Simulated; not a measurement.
Reactions of `C[O][Sn]([O]C)([O]C)[O]C`.

Program: an electronic-structure code. Geometries: PBE0-D4/def2-TZVP. ΔE: electronic, gas phase. CBS: MP2 limit from def2 TZ/QZ plus the TZ coupled-cluster correction, frozen cores. Functionals use def2-TZVPP. Elements past krypton have def2 core potentials. For Ge, Sn outer-core shells are correlated without core-valence functions, which leaves a few kJ/mol of doubt a bond. Scalar relativity is left out up to krypton. One conformer a species, not always the lowest.

| reaction | PBE-D4 (kJ/mol) | ωB97X-V (kJ/mol) | ωB97M-V (kJ/mol) | MP2/CBS(def2) (kJ/mol) | CCSD(T)/CBS(def2) (kJ/mol) |
| --- | --- | --- | --- | --- | --- |
| `C[O][Sn]([O]C)([O]C)[O]C` + `O[Si]1(F)CO1` → `CO[Si]1(F)CO1` + `C[O][Sn]([OH])([O]C)[O]C` | -2 | -4 | -4 | -2 | -2 |
| `C[O][Sn]([O]C)([O]C)[O]C` + `CCS` → `CCCS` + `C[O][Sn]([OH])([O]C)[O]C` | -58 | -58 | -61 | -68 | -63 |
| `C[O][Sn]([O]C)([O]C)[O]C` + `CC(F)S` → `CSC(C)F` + `C[O][Sn]([OH])([O]C)[O]C` | -56 | -54 | -57 | -65 | -58 |
| `C[O][Sn]([O]C)([O]C)[O]C` + `[OH][Ge]([OH])([SiH3])[Cl]` → `C[O][Ge]([OH])([SiH3])[Cl]` + `C[O][Sn]([OH])([O]C)[O]C` | -5 | -6 | -6 | -6 | -6 |

Largest T1 diagnostic: 0.014, for `C[O][Sn]([OH])([O]C)[O]C`.

Wall-clock times of runs on species here: PBE0-D4/def2-TZVP vibrational analysis (4 runs), 50 s to 4.3 min each. They ran on 2 to 4 threads of various Arm Neoverse and Intel Xeon processors. Shared hosts; development build.
